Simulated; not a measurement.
[Cu(II)A2B2]: PBE-D4/def2-TZVP single points on relaxed structures, gas phase. HOMO and LUMO are taken over both spins. Binding counts from free atoms in the multiplicity of their measured ground term, without zero-point energy. Sets without diffuse functions give affinities that are too small. The spins of the ions were chosen, not always searched. Names give formal oxidation states. A dash marks a value that wasn't run or was left out as unsound. The structures are stationary points that may keep the symmetry of their start. Remarks come from the PBE and PBE0 runs and from stability tests at other levels; not every state was tested. A HOMO above zero means that the electron is unbound at that level and held by the basis, or that self-interaction error raises the level; the energy of removing that electron tells which. HOMO above LUMO (over both spins in singlets and doublets, within one spin in higher multiplets; at PBE or PBE0), or a gap under 0.15 eV within one spin, warns that the state may not be the lowest or that an electron is smeared out.

```json
{"species": "cis-Cu(H2O)2Cl2 (CuCl2O2H4)", "atoms": "9", "state": "doublet; oxidised ion singlet, reduced ion singlet", "geometry": "PBE-D4/def2-SVP", "HOMO (eV)": "-6.24", "LUMO (eV)": "-5.34", "gap (eV)": "0.90", "vertical IE (eV)": "–", "vertical EA (eV)": "–", "binding per atom (eV)": "3.11", "point group (within 0.1 Å)": "C2", "remarks": "restricted singlet, untested (+1 singlet), HOMO above zero (-1 singlet)"}
{"species": "cis-Cu(NH3)2Cl2 (CuN2Cl2H6)", "atoms": "11", "state": "doublet; oxidised ion singlet, reduced ion singlet", "geometry": "r2SCAN-D4/def2-SVP", "HOMO (eV)": "-5.28", "LUMO (eV)": "-4.43", "gap (eV)": "0.85", "vertical IE (eV)": "–", "vertical EA (eV)": "–", "binding per atom (eV)": "3.13", "point group (within 0.1 Å)": "C2", "remarks": "restricted singlet, untested (+1 singlet), HOMO above zero (-1 singlet), restricted, untested (-1 singlet)"}
{"species": "CuBr2(NCMe)2 (C4H6Br2CuN2)", "atoms": "15", "state": "doublet; oxidised ion triplet, reduced ion singlet", "geometry": "PBE-D4/def2-SVP", "HOMO (eV)": "-5.13", "LUMO (eV)": "-4.48", "gap (eV)": "0.65", "vertical IE (eV)": "7.77", "vertical EA (eV)": "1.98", "binding per atom (eV)": "4.16", "point group (within 0.1 Å)": "–", "remarks": "gap within one spin near zero at PBE or PBE0 (+1 triplet), HOMO above zero (-1 singlet)"}
{"species": "Cu(NH3)2(NCS)2 (C2H6CuN4S2)", "atoms": "15", "state": "doublet; oxidised ion triplet, reduced ion singlet", "geometry": "r2SCAN-D4/def2-SVP", "HOMO (eV)": "-4.76", "LUMO (eV)": "-4.19", "gap (eV)": "0.57", "vertical IE (eV)": "7.34", "vertical EA (eV)": "1.74", "binding per atom (eV)": "4.02", "point group (within 0.1 Å)": "C2", "remarks": "gap within one spin near zero at PBE or PBE0 (+1 triplet), HOMO above zero (-1 singlet)"}
{"species": "trans-Cu(OH)2(SMe2)2 (C4H14CuO2S2)", "atoms": "23", "state": "doublet; oxidised ion singlet, reduced ion singlet", "geometry": "PBE-D4/def2-SVP", "HOMO (eV)": "-4.13", "LUMO (eV)": "-3.40", "gap (eV)": "0.73", "vertical IE (eV)": "6.61", "vertical EA (eV)": "0.76", "binding per atom (eV)": "3.70", "point group (within 0.1 Å)": "C2", "remarks": "HOMO above zero (-1 singlet)"}
```

The gap (eV) runs from 0.57 (Cu(NH3)2(NCS)2) to 0.90 (cis-Cu(H2O)2Cl2). The vertical IE (eV) runs from 6.61 (trans-Cu(OH)2(SMe2)2) to 7.77 (CuBr2(NCMe)2). The vertical EA (eV) runs from 0.76 (trans-Cu(OH)2(SMe2)2) to 1.98 (CuBr2(NCMe)2).

Run times: 21 of the runs behind this (inputs of 9 to 23 atoms) took 4.2 s to 2.2 min of wall time each (median 13 s), on 2 to 4 threads of various AMD EPYC and Arm Neoverse processors, plus one NVIDIA H100 GPU for 5 of the runs. Of these: PBE-D4/def2-TZVP single point (11 runs, 9 to 23 atoms), 4.2 to 32 s each on 2 to 4 threads, plus one NVIDIA H100 GPU for 3 of the runs; PBE-D4/def2-SVP relaxation (3 runs, 9 to 23 atoms), 14 s to 1.9 min each on 2 to 4 threads, plus one NVIDIA H100 GPU for one of the runs; r2SCAN-D4/def2-SVP relaxation (2 runs, 11 to 15 atoms), 2.1 to 2.2 min each on 4 threads. Launch command of the longest: `dft run in.yaml --threads 4 --pin off --events-out ev --progress --plain --max-ram 4787MiB`. Each time covers all that its run computed. The hosts and some GPUs were shared, so the times are rough. The program was a development build.
